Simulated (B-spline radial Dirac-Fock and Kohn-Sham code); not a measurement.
Calculated with a B-spline atomic structure program, using multi-electron Dirac-Fock with separately optimised hole states, Breit and Lamb-shift corrections added in first order. Correlation energy is missing from these numbers.

Question: An atom or ion in its tabulated ground configuration has these computed binding energies (the last is its least bound level). Which is it?

```tsv
level	binding energy (eV)
L2	15734.6
L3	14513.1
M1	6673.9
```

Answer: Hf⁶¹⁺: Z = 72 with 11 electrons, [Ne] 3s1.

Question: An atom or ion in its tabulated ground configuration has these computed binding energies (the last is its least bound level). Which is it?

```
level  binding energy (eV)
   L3              15375.8
   M1               6288.0
   M2               6004.8
   M4               5080.1
   M5               4977.9
   N1               3033.5
 N2,3               2817.9
```

Answer: Tl⁵⁰⁺: Z = 81 with 31 electrons, [Ar] 3d10 4s2 4p1.

Question: An atom or ion in its tabulated ground configuration has these computed binding energies (the last is its least bound level). Which is it?

| level | binding energy (eV) |
| --- | --- |
| 1s | 183091.7 |
| 2s | 44359.1 |
| 2p3/2 | 34512.3 |
| 3s | 17603.7 |
| 3p | 15643.6 |

Answer: Hs⁹³⁺: Z = 108 with 15 electrons, [Ne] 3s2 3p3. The hydrogen-like estimate √(E/Ry) = 116.0 for the K level lies 8.0 above Z (screening lowers it, relativity raises it); the outermost level, at 15643.6 eV, fixes the charge.

Question: An atom or ion in its tabulated ground configuration has these computed binding energies (the last is its least bound level). Which is it?

```
level  binding energy (eV)
   1s              12645.9
   2s               2706.9
   2p               2582.4
```

Answer: Ge²⁵⁺: Z = 32 with 7 electrons, [He] 2s2 2p3. The hydrogen-like estimate √(E/Ry) = 30.5 for the K level lies 1.5 below Z; the outermost level, at 2582.4 eV, fixes the charge.

Question: An atom or ion in its tabulated ground configuration has these computed binding energies (the last is its least bound level). Which is it?

```tsv
level	binding energy (eV)
1s	92544.6
2s	20274.8
2p1/2	19643.7
2p3/2	17449.0
3s	7750.4
3p1/2	7487.0
3d	6528.7
```

Answer: Pb⁶¹⁺: Z = 82 with 21 electrons, [Ar] 3d3. The hydrogen-like estimate √(E/Ry) = 82.5 for the K level lies 0.5 above Z (screening lowers it, relativity raises it); the outermost level, at 6528.7 eV, fixes the charge.
